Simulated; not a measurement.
Results of a calculation; reference values are marked as such.
Ionisation ladder of chromium, from Cr12+ to Cr19+. Each ion is in the ground configuration listed by NIST, and IE = E(next ion) - E(this ion). Code: a radial shooting solver on a logarithmic mesh with Libxc functionals. Model: Dirac Kohn-Sham, LDA (Slater exchange, Perdew-Wang correlation), spin-unpolarised, spherical densities, finite nucleus; open shells fill j = l - 1/2 first; Fermi nuclear charge, rms radius 3.6452 fm.

| species | configuration | E (hartree) | IE, Delta-SCF (eV) | -e(HOMO) (eV) | HOMO | <r> HOMO (bohr) | IE, NIST (eV) | kind | error (eV) |
|---|---|---|---|---|---|---|---|---|---|
| Cr12+ | [Ne] 3s2 | -988.67455 | 355.84 | 341.44 | 3s1/2 | 0.762 | 354.7 | semi-emp. | +1.1 |
| Cr13+ | [Ne] 3s1 | -975.59774 | 383.79 | 370.15 | 3s1/2 | 0.750 | 384.16 | semi-emp. | -0.4 |
| Cr14+ | [Ne] | -961.49390 | 1012.2 | 968.54 | 2p3/2 | 0.255 | 1011.6 | semi-emp. | +0.6 |
| Cr15+ | [He] 2s2 2p5 | -924.29490 | 1101.4 | 1056.4 | 2p3/2 | 0.250 | 1097 | semi-emp. | +4.2 |
| Cr16+ | [He] 2s2 2p4 | -883.82022 | 1193.0 | 1146.8 | 2p3/2 | 0.245 | 1188 | semi-emp. | +5.0 |
| Cr17+ | [He] 2s2 2p3 | -839.97781 | 1287.0 | 1239.6 | 2p3/2 | 0.240 | 1295 | semi-emp. | -7.8 |
| Cr18+ | [He] 2s2 2p2 | -792.68222 | 1394.2 | 1345.4 | 2p1/2 | 0.233 | 1395 | semi-emp. | -0.3 |
| Cr19+ | [He] 2s2 2p1 | -741.44587 | 1492.8 | 1443.3 | 2p1/2 | 0.229 | 1495 | semi-emp. | -2.3 |

Reference values: NIST Atomic Spectra Database (exp. = measured, semi-emp. = semi-empirical, theory = theoretical value adopted there). Errors are taken from the NIST values before rounding. The ionisation energy per charge of the ion left behind rises most, in proportion, at Cr14+ ([Ne]), from 27.413 to 67.482 eV. Against the entries that are not theoretical the mean signed error is 0.0 % and the largest -0.6 %. Spin polarisation and multiplet splitting are left out, so open shells lie too high by an amount that depends on their filling.

Beside tabulated values, note that spin-unpolarised runs miss the spin-polarisation part of the exchange energy of open shells.

Cost: 9 timed runs behind this needed 0.02 to 3.6 s of wall time each (median 0.04 s), on one thread (processor not recorded).
